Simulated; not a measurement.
The gradient vanishes at this geometry of SiCl2(CH3)2.

```xyz
11

Si    -0.4814     0.0000    -0.4050
C     -0.7164     0.0000     1.4446
H     -1.7842     0.0000     1.7012
H     -0.2506    -0.8934     1.8860
H     -0.2506     0.8934     1.8860
C      1.3111     0.0000    -0.9538
H      1.9773     0.0000    -0.0785
H      1.5327    -0.8907    -1.5564
H      1.5327     0.8907    -1.5564
Cl    -1.4353     1.6737    -1.1840
Cl    -1.4353    -1.6737    -1.1840
```
Charge 0, spin multiplicity 1.

A frequency calculation with PBE/def2-TZVP, restricted follows. What does it show?

First-order saddle, 154i cm⁻¹. Vibrational wavenumbers (cm⁻¹): 154i, 155, 167, 169, 220, 220 (the lowest ones). The lowest imaginary mode moves mainly H8, H9, H7. Stepping along it and relaxing lowers the energy by 1.44 kcal/mol: the bonds are kept, in a shape that is tetrahedral (that point against this one: another conformation, C–Si–C–H torsions 60/180° against 0/60/120/180°), and the point group is then C2v (minimum).
